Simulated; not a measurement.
Correlation energies from several functionals, in hartree. Species: Eu60+ [He] 2s1; Yb42+ [Ar] 3d10; Be [He] 2s2; Bh [Rn] 5f14 6d5 7s2; Bk24+ [Xe] 4f14 5d5. All-electron calculation, non-relativistic Kohn-Sham, exchange-only LDA, spin-polarised, spherical densities, point nucleus. Program: a radial shooting solver on a logarithmic mesh with Libxc functionals. Every spin shell is full or empty, so the densities are truly spherical. Functionals are evaluated on that one density, not self-consistently.

[
 {"functional": "PW92", "Eu60+": "-0.38300", "Yb42+": "-3.5522", "Be": "-0.22266", "Bh": "-11.537", "Bk24+": "-8.5845"},
 {"functional": "VWN5", "Eu60+": "-0.38359", "Yb42+": "-3.5641", "Be": "-0.22339", "Bh": "-11.582", "Bk24+": "-8.6167"},
 {"functional": "Chachiyo", "Eu60+": "-0.38030", "Yb42+": "-3.5300", "Be": "-0.21750", "Bh": "-11.419", "Bk24+": "-8.5067"},
 {"functional": "PBE", "Eu60+": "-0.058769", "Yb42+": "-1.6488", "Be": "-0.084364", "Bh": "-6.9731", "Bk24+": "-4.8604"},
 {"functional": "LYP", "Eu60+": "-0.096056", "Yb42+": "-1.5599", "Be": "-0.094532", "Bh": "-5.9035", "Bk24+": "-4.1973"},
 {"functional": "AM05", "Eu60+": "-0.33539", "Yb42+": "-3.3052", "Be": "-0.19484", "Bh": "-10.941", "Bk24+": "-8.1183"},
 {"functional": "OP (B88)", "Eu60+": "-0.091760", "Yb42+": "-1.5728", "Be": "-0.098799", "Bh": "-5.8148", "Bk24+": "-4.1485"},
 {"functional": "TPSS", "Eu60+": "-0.057340", "Yb42+": "-1.6524", "Be": "-0.085952", "Bh": "-6.9661", "Bk24+": "-4.8608"},
 {"functional": "SCAN", "Eu60+": "-0.063332", "Yb42+": "-1.6336", "Be": "-0.082807", "Bh": "-7.0485", "Bk24+": "-4.8707"},
 {"functional": "B95", "Eu60+": "-0.13561", "Yb42+": "-2.3420", "Be": "-0.091494", "Bh": "-8.7225", "Bk24+": "-6.3432"}
]

Time and hardware: 5 timed runs behind this took 0.08 to 0.5 s of wall time each (median 0.18 s), on one thread (processor not recorded).
